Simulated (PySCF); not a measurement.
Electron correlation in Rf⁵⁹⁺ (rutherfordium, charge +59)

Starting occupation: [Kr] 4d9, 4d3/2 with m_j = -3/2, -1/2, +1/2, +3/2, 4d5/2 with m_j = -3/2, -1/2, +1/2, +3/2, +5/2. Calculation: PySCF 2.14, in an uncontracted even-tempered set (16 s from 10 bohr⁻², ratio 2.8; 14 p from 13 bohr⁻², ratio 2.8; 9 d from 13 bohr⁻², ratio 2.8; 3 f from 56 bohr⁻², ratio 3); X2C-1e with screened-nucleus spin-orbit coupling, Gaussian nucleus. Frozen: [Ar] 3d10; 17 electrons correlated; the 88 highest virtual spinors left out.

MP2 pair energies summed by pair of shells (mhartree):

```json
{"pair": "4d3/2-4d5/2", "energy": "-76.30", "share (%)": "22.3"}
{"pair": "4d5/2-4p3/2", "energy": "-43.58", "share (%)": "12.7"}
{"pair": "4d5/2-4d5/2", "energy": "-41.86", "share (%)": "12.2"}
{"pair": "4d3/2-4p3/2", "energy": "-34.15", "share (%)": "10.0"}
{"pair": "4d3/2-4d3/2", "energy": "-31.07", "share (%)": "9.1"}
{"pair": "4d5/2-4p1/2", "energy": "-17.24", "share (%)": "5.0"}
{"pair": "4d5/2-4s1/2", "energy": "-17.14", "share (%)": "5.0"}
{"pair": "4p1/2-4p3/2", "energy": "-15.26", "share (%)": "4.5"}
{"pair": "4d3/2-4s1/2", "energy": "-14.04", "share (%)": "4.1"}
{"pair": "4d3/2-4p1/2", "energy": "-13.08", "share (%)": "3.8"}
{"pair": "4p3/2-4p3/2", "energy": "-13.02", "share (%)": "3.8"}
{"pair": "4p3/2-4s1/2", "energy": "-11.46", "share (%)": "3.3"}
{"pair": "4p1/2-4s1/2", "energy": "-6.38", "share (%)": "1.9"}
{"pair": "4p1/2-4p1/2", "energy": "-4.46", "share (%)": "1.3"}
{"pair": "4s1/2-4s1/2", "energy": "-3.36", "share (%)": "1.0"}
```

Total MP2 correlation energy: -342.39 mhartree.

At this charge the one-electron X2C treatment keeps the bare 1/r₁₂, with no two-electron picture change or Breit term. The effect here is smaller than on the frozen 1s shell.

Time and hardware: the PySCF run behind this needed 1.9 s of wall time on one thread of Arm Neoverse V1. The host was shared with other jobs. Work shared with other runs, such as the integrals, isn't counted.
